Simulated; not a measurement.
Ionisation ladder of krypton, from Kr I to Kr XXII. Each ion is in the ground configuration listed by NIST, and IE = E(next ion) - E(this ion). Calculated with a radial shooting solver on a logarithmic mesh with Libxc functionals: Dirac Kohn-Sham, BLYP, spin-unpolarised, spherical densities, finite nucleus; open shells fill j = l - 1/2 first; Fermi nuclear charge, rms radius 4.1884 fm.

species,configuration,E (hartree),"IE, Delta-SCF (eV)",-e(HOMO) (eV),HOMO,<r> HOMO (bohr),"IE, NIST (eV)",kind,error (eV)
Kr I,[Kr],-2790.90434,13.893,8.884,4p3/2,1.97,14.000,exp.,-0.107
Kr II,[Ar] 3d10 4s2 4p5,-2790.39378,24.722,19.117,4p3/2,1.85,24.360,exp.,+0.362
Kr III,[Ar] 3d10 4s2 4p4,-2789.48527,36.581,30.496,4p3/2,1.75,35.84,exp.,+0.743
Kr IV,[Ar] 3d10 4s2 4p3,-2788.14093,49.301,42.809,4p3/2,1.68,50.9,exp.,-1.549
Kr V,[Ar] 3d10 4s2 4p2,-2786.32914,63.848,56.908,4p1/2,1.59,64.7,semi-emp.,-0.842
Kr VI,[Ar] 3d10 4s2 4p1,-2783.98275,78.143,70.896,4p1/2,1.53,78.5,semi-emp.,-0.347
Kr VII,[Ar] 3d10 4s2,-2781.11105,110.61,102.48,4s1/2,1.36,109.13,theory,+1.5
Kr VIII,[Ar] 3d10 4s1,-2777.04629,127.21,118.80,4s1/2,1.33,125.80,exp.,+1.4
Kr IX,[Ar] 3d10,-2772.37142,232.94,214.52,3d5/2,0.543,233,semi-emp.,-0.1
Kr X,[Ar] 3d9,-2763.81100,271.04,251.68,3d5/2,0.527,268,theory,+3.0
Kr XI,[Ar] 3d8,-2753.85032,310.99,290.71,3d5/2,0.512,308,theory,+3.0
Kr XII,[Ar] 3d7,-2742.42180,352.71,331.55,3d5/2,0.498,350,theory,+2.7
Kr XIII,[Ar] 3d6,-2729.46002,396.16,374.15,3d5/2,0.486,391,theory,+5.2
Kr XIV,[Ar] 3d5,-2714.90145,441.29,418.45,3d5/2,0.474,446,theory,-4.7
Kr XV,[Ar] 3d4,-2698.68421,490.02,466.27,3d3/2,0.461,492,theory,-2.0
Kr XVI,[Ar] 3d3,-2680.67628,538.60,514.05,3d3/2,0.450,540,theory,-1.4
Kr XVII,[Ar] 3d2,-2660.88304,588.76,563.42,3d3/2,0.441,591,theory,-2.2
Kr XVIII,[Ar] 3d1,-2639.24661,640.45,614.35,3d3/2,0.432,640,theory,+0.4
Kr XIX,[Ar],-2615.71063,786.73,762.54,3p3/2,0.467,785.32,semi-emp.,+1.4
Kr XX,[Ne] 3s2 3p5,-2586.79886,835.62,811.05,3p3/2,0.461,832,semi-emp.,+4.0
Kr XXI,[Ne] 3s2 3p4,-2556.09053,885.22,860.30,3p3/2,0.456,883,semi-emp.,+2.4
Kr XXII,[Ne] 3s2 3p3,-2523.55920,935.48,910.25,3p3/2,0.450,945,semi-emp.,-9.5

Reference values: NIST Atomic Spectra Database (exp. = measured, semi-emp. = semi-empirical, theory = theoretical value adopted there). Errors are taken from the NIST values before rounding. The ionisation energy per charge of the ion left behind rises most, in proportion, at Kr IX ([Ar] 3d10), from 15.901 to 25.882 eV. Against the entries that are not theoretical the mean signed error is -0.1 % and the largest -3.0 %. Spin polarisation and multiplet splitting are left out, so open shells lie too high by an amount that depends on their filling.

Beside tabulated values, note that spin-unpolarised runs miss the spin-polarisation part of the exchange energy of open shells.

Cost: 23 timed runs behind this took 0.06 to 0.1 s of wall time each (median 0.07 s), on one thread (processor not recorded).
